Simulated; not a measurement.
Species: neutral meitnerium. Configuration: [Rn] 5f14 6d7.5 7s1.5 (fractional occupations, a model configuration).

Method: scalar-relativistic Kohn-Sham, PBE, spin-polarised, spherical densities, point nucleus; open shells are filled with parallel spins first (spin-orbit coupling, left out, can overturn this in heavy ions); computed with a radial shooting solver on a logarithmic mesh with Libxc functionals.

Energy parts (hartree):
| part | energy |
|---|---|
| total | -43702.2716 |
| kinetic | 57368.0251 |
| electron-nucleus | -116105.3678 |
| Hartree | 15684.4133 |
| exchange-correlation | -649.3422 |

Orbitals (lengths in bohr, moments of r in powers of bohr; <r^-3> diverges for s and p1/2; r(max) is where P^2 peaks; r(90%) holds 90 % of the orbital's charge):
[
 {"orbital": "1s up", "occ.": "1", "eigenvalue (hartree)": "-6601.616", "<r^-3>": "-", "r(max)": "0.005604", "r(90%)": "0.0195", "<r^2>": "0.0001529"},
 {"orbital": "1s down", "occ.": "1", "eigenvalue (hartree)": "-6601.616", "<r^-3>": "-", "r(max)": "0.005604", "r(90%)": "0.0195", "<r^2>": "0.0001529"},
 {"orbital": "2s up", "occ.": "1", "eigenvalue (hartree)": "-1326.124", "<r^-3>": "-", "r(max)": "0.03596", "r(90%)": "0.0681", "<r^2>": "0.002235"},
 {"orbital": "2s down", "occ.": "1", "eigenvalue (hartree)": "-1326.121", "<r^-3>": "-", "r(max)": "0.03596", "r(90%)": "0.0681", "<r^2>": "0.002235"},
 {"orbital": "2p up", "occ.": "3", "eigenvalue (hartree)": "-1008.667", "<r^-3>": "102100", "r(max)": "0.03306", "r(90%)": "0.0709", "<r^2>": "0.002286"},
 {"orbital": "2p down", "occ.": "3", "eigenvalue (hartree)": "-1008.665", "<r^-3>": "102100", "r(max)": "0.03306", "r(90%)": "0.0709", "<r^2>": "0.002286"},
 {"orbital": "3s up", "occ.": "1", "eigenvalue (hartree)": "-352.2839", "<r^-3>": "-", "r(max)": "0.1038", "r(90%)": "0.166", "<r^2>": "0.01452"},
 {"orbital": "3s down", "occ.": "1", "eigenvalue (hartree)": "-352.2829", "<r^-3>": "-", "r(max)": "0.1038", "r(90%)": "0.166", "<r^2>": "0.01452"},
 {"orbital": "3p up", "occ.": "3", "eigenvalue (hartree)": "-267.4116", "<r^-3>": "26560", "r(max)": "0.1119", "r(90%)": "0.182", "<r^2>": "0.01721"},
 {"orbital": "3p down", "occ.": "3", "eigenvalue (hartree)": "-267.4105", "<r^-3>": "26560", "r(max)": "0.1119", "r(90%)": "0.182", "<r^2>": "0.01721"},
 {"orbital": "3d up", "occ.": "5", "eigenvalue (hartree)": "-214.2372", "<r^-3>": "2419", "r(max)": "0.09255", "r(90%)": "0.173", "<r^2>": "0.01464"},
 {"orbital": "3d down", "occ.": "5", "eigenvalue (hartree)": "-214.2353", "<r^-3>": "2419", "r(max)": "0.09255", "r(90%)": "0.173", "<r^2>": "0.01464"},
 {"orbital": "4s up", "occ.": "1", "eigenvalue (hartree)": "-98.83448", "<r^-3>": "-", "r(max)": "0.2302", "r(90%)": "0.343", "<r^2>": "0.06509"},
 {"orbital": "4s down", "occ.": "1", "eigenvalue (hartree)": "-98.83228", "<r^-3>": "-", "r(max)": "0.2302", "r(90%)": "0.343", "<r^2>": "0.06509"},
 {"orbital": "4p up", "occ.": "3", "eigenvalue (hartree)": "-71.41407", "<r^-3>": "7613", "r(max)": "0.2564", "r(90%)": "0.386", "<r^2>": "0.08173"},
 {"orbital": "4p down", "occ.": "3", "eigenvalue (hartree)": "-71.41209", "<r^-3>": "7613", "r(max)": "0.2564", "r(90%)": "0.386", "<r^2>": "0.08173"},
 {"orbital": "4d up", "occ.": "5", "eigenvalue (hartree)": "-51.16299", "<r^-3>": "651.2", "r(max)": "0.2591", "r(90%)": "0.408", "<r^2>": "0.08815"},
 {"orbital": "4d down", "occ.": "5", "eigenvalue (hartree)": "-51.16062", "<r^-3>": "651.2", "r(max)": "0.2591", "r(90%)": "0.408", "<r^2>": "0.08814"},
 {"orbital": "4f up", "occ.": "7", "eigenvalue (hartree)": "-31.92687", "<r^-3>": "152.5", "r(max)": "0.2189", "r(90%)": "0.402", "<r^2>": "0.08041"},
 {"orbital": "4f down", "occ.": "7", "eigenvalue (hartree)": "-31.92460", "<r^-3>": "152.5", "r(max)": "0.2189", "r(90%)": "0.402", "<r^2>": "0.08041"},
 {"orbital": "5s up", "occ.": "1", "eigenvalue (hartree)": "-24.73988", "<r^-3>": "-", "r(max)": "0.4610", "r(90%)": "0.671", "<r^2>": "0.2544"},
 {"orbital": "5s down", "occ.": "1", "eigenvalue (hartree)": "-24.73467", "<r^-3>": "-", "r(max)": "0.4610", "r(90%)": "0.671", "<r^2>": "0.2544"},
 {"orbital": "5p up", "occ.": "3", "eigenvalue (hartree)": "-15.72460", "<r^-3>": "2121", "r(max)": "0.5266", "r(90%)": "0.780", "<r^2>": "0.3405"},
 {"orbital": "5p down", "occ.": "3", "eigenvalue (hartree)": "-15.72005", "<r^-3>": "2120", "r(max)": "0.5266", "r(90%)": "0.780", "<r^2>": "0.3406"},
 {"orbital": "5d up", "occ.": "5", "eigenvalue (hartree)": "-8.46271", "<r^-3>": "158.0", "r(max)": "0.5808", "r(90%)": "0.902", "<r^2>": "0.4428"},
 {"orbital": "5d down", "occ.": "5", "eigenvalue (hartree)": "-8.45820", "<r^-3>": "158.0", "r(max)": "0.5808", "r(90%)": "0.902", "<r^2>": "0.4426"},
 {"orbital": "5f up", "occ.": "7", "eigenvalue (hartree)": "-1.80715", "<r^-3>": "25.20", "r(max)": "0.6543", "r(90%)": "1.18", "<r^2>": "0.7080"},
 {"orbital": "5f down", "occ.": "7", "eigenvalue (hartree)": "-1.79737", "<r^-3>": "25.31", "r(max)": "0.6541", "r(90%)": "1.18", "<r^2>": "0.7027"},
 {"orbital": "6s up", "occ.": "1", "eigenvalue (hartree)": "-4.13596", "<r^-3>": "-", "r(max)": "0.9285", "r(90%)": "1.41", "<r^2>": "1.108"},
 {"orbital": "6s down", "occ.": "1", "eigenvalue (hartree)": "-4.11578", "<r^-3>": "-", "r(max)": "0.9273", "r(90%)": "1.40", "<r^2>": "1.101"},
 {"orbital": "6p up", "occ.": "3", "eigenvalue (hartree)": "-1.84875", "<r^-3>": "383.0", "r(max)": "1.136", "r(90%)": "1.81", "<r^2>": "1.794"},
 {"orbital": "6p down", "occ.": "3", "eigenvalue (hartree)": "-1.80848", "<r^-3>": "389.3", "r(max)": "1.132", "r(90%)": "1.80", "<r^2>": "1.776"},
 {"orbital": "6d up", "occ.": "5", "eigenvalue (hartree)": "-0.22301", "<r^-3>": "13.47", "r(max)": "1.547", "r(90%)": "3.10", "<r^2>": "4.731"},
 {"orbital": "6d down", "occ.": "2.5", "eigenvalue (hartree)": "-0.16717", "<r^-3>": "13.38", "r(max)": "1.537", "r(90%)": "3.21", "<r^2>": "4.997"},
 {"orbital": "7s up", "occ.": "1", "eigenvalue (hartree)": "-0.31298", "<r^-3>": "-", "r(max)": "2.261", "r(90%)": "3.92", "<r^2>": "8.071"},
 {"orbital": "7s down", "occ.": "0.5", "eigenvalue (hartree)": "-0.26364", "<r^-3>": "-", "r(max)": "2.287", "r(90%)": "4.08", "<r^2>": "8.630"},
 {"orbital": "7p up", "occ.": "0", "eigenvalue (hartree)": "-0.04324", "<r^-3>": "17.98", "r(max)": "3.611", "r(90%)": "7.43", "<r^2>": "26.86"}
]

The highest occupied level is 6d down at -4.549 eV. Spin moment in Bohr magnetons: 3.

The run behind this took 0.45 s on one thread (processor not recorded).
